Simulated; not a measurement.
The numbers below are computed, except where a source is named.
Question: The table gives one normalised radial function P(r) = r R(r) of Rn3+ in [Hg] 6p3 (r in bohr). Level of theory: scalar-relativistic Kohn-Sham, MS2 meta-GGA, spin-polarised, spherical densities, finite nucleus; open shells are filled with parallel spins first (spin-orbit coupling, left out, can overturn this in heavy ions); meta-GGA in the generalised Kohn-Sham scheme; Fermi nuclear charge, rms radius 5.6915 fm (a radial shooting solver on a logarithmic mesh with Libxc functionals).

r,P
0.001649,0.0001
0.002581,0.0002
0.00404,0.0007
0.006323,0.0022
0.009818,0.0068
0.01537,0.0208
0.02405,0.0590
0.03765,0.1473
0.05892,0.2964
0.09223,0.4072
0.1432,0.2092
0.2241,-0.3676
0.3508,-0.5313
0.5491,0.3292
0.8594,1.0982
1.334,0.8141
2.089,0.2379
3.269,0.0232
5.117,0.0005

Which n and l does it have? It may be an empty orbital.

Answer: n = 5, l = 2: the number of nodes gives n - l - 1 = 2, the rise at small r (about r^(l+1), flatter next to the nucleus through relativity) gives l, and the extent must fit the shell. The curve is that of 5d down; the table hardly tells the two spins apart. 5d down: eigenvalue -77.331 eV, 2 radial nodes at r = 0.171, 0.480 bohr, <r> = 1.06 bohr, 90 % of the charge inside 1.57 bohr.

Timing: the run behind this took 0.32 s on one thread (processor not recorded).
